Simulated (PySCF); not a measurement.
**Substituent chemical shifts**

Parent skeleton `[CH3:1][SiH2:2][CH2:3][S:4][SiH2:5][OH:6]`; one hydrogen on atom 5 is replaced by X. Hydrogens on one atom are averaged.

- structure optimised with GFN2-xTB
- σ from GIAO-PBE0/pcSseg-1
- run in PySCF 2.14
- one computed conformer, rapidly exchanging positions averaged, relativity neglected, gas phase

Scale: $^{13}$C and $^{29}$Si and $^{1}$H vs TMS; $^{33}$S vs CS2; H2O for $^{17}$O (reference shieldings calculated alike).

Parent (X = H): C1 -8.2, Si2 -39.6, C3 6.1, S4 -201.0, Si5 -10.1, O6 17.5, H(C1) 0.31, H(Si2) 4.32, H(C3) 1.44 ppm. Effects are Δδ = δ(X) − δ(H), positive for deshielding.

(1) Give Δδ (ppm) for X = SCH3, propynyl, ethynyl, COCH3, vinyl, SH, SSiH3, COOH, C2H5.

(2) Which position responds most, and to which substituents?

Answers

(1) 
```
       X                     SMILES    C1   Si2    C3     S4    Si5     O6  H(C1)  H(Si2)  H(C3)
    SCH3       C[SiH2]CS[Si@H](O)SC  -0.7  -1.8  +5.6  +43.0  +18.4  +30.7  +0.01   -0.17  +0.32
propynyl    CC#C[Si@@H](O)SC[SiH2]C  +0.2  -0.6  +3.9  +38.0  -18.8  +22.1  -0.01   +0.00  +0.25
 ethynyl      C#C[Si@H](O)SC[SiH2]C  -0.2  +0.0  +3.1  +37.6  -18.5  +21.5  -0.02   +0.04  +0.23
   COCH3  C[SiH2]CS[Si@@H](O)C(C)=O  -0.1  -0.2  +3.5  +61.2  -22.2   +2.9  +0.02   +0.07  +0.57
   vinyl     C=C[Si@@H](O)SC[SiH2]C  +0.1  -1.2  +2.6  +27.6   +4.4  +14.0  +0.00   -0.01  -0.06
      SH       C[SiH2]CS[Si@@H](O)S  -0.1  -0.4  +4.1  +89.4  +11.8  +35.7  -0.02   +0.01  +0.45
   SSiH3  C[SiH2]CS[Si@H](O)S[SiH3]  -0.6  -5.6  +2.7  +76.1  +12.0  +32.0  +0.01   -0.10  +0.71
    COOH  C[SiH2]CS[Si@@H](O)C(=O)O  +2.7  -5.6  +1.3  +53.6  -19.9   +7.4  -0.15   -0.07  +0.71
    C2H5      CC[Si@@H](O)SC[SiH2]C  -0.7  -0.6  +2.6  +64.9  +16.9  +19.0  -0.02   -0.04  +0.53
```

(2) S4: from +27.6 ppm with vinyl to +89.4 ppm with SH.

Experimental scales use liquid or dissolved standards, which lie at an offset from isolated H2O (liquid H2O: subtract about 36 ppm).

Cost: 10 timed runs behind this (PBE0/pcSseg-1 NMR shielding; inputs of 16 to 22 atoms) took 25 s to 2.1 min of wall time each (median 58 s), on one thread of Arm Neoverse N1 or Arm Neoverse V1. The hosts were shared with other jobs.
